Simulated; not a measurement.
AlBrH3NOSi, SMILES `N[Si]1(Br)[O][AlH]1`. Total charge 0; spin multiplicity 1.

```xyz
8

N     1.0345   -0.1112   -1.2871
Si   -0.0994   -0.3999   -0.0663
Br   -0.2919   -2.6245   -0.0643
O     0.2406    0.2765    1.4104
Al   -1.3695    0.9563    1.2524
H     1.3346    0.8147   -1.5413
H     1.3055   -0.8202   -1.9465
H    -2.1545    1.9083    2.2428
```

Task: What are the harmonic wavenumbers in cm⁻¹ at PBE0-D4/def2-TZVP (finite differences of forces, unscaled)? (An estimate is asked.)

Result: the program gave: 111, 146, 208, 227, 254, 302, 360, 403, 432, 558, 698, 800, 842, 956, 1564, 1929, 3618, 3725.

Task: Is this a minimum?

Result: Yes, all 18 modes are real.

Task: Give the ideal-gas thermochemistry at 298.15 K and 1 bar (rigid rotor, harmonic oscillator; point group C1, symmetry number 1).

Result: Zero-point energy 102.5 kJ/mol; H(298) − E = 124.9 kJ/mol; entropy 365.4 J/(mol·K), of which translation 172.8, rotation 120.2, vibration 72.5; G(298) − E = 15.9 kJ/mol.

Wall times of runs on this molecule (8 atoms): PBE0-D4/def2-TZVP relaxation, 31 s; PBE0-D4/def2-TZVP vibrational analysis, 95 s. They ran on 4 threads (processor not recorded). The program was a development build.
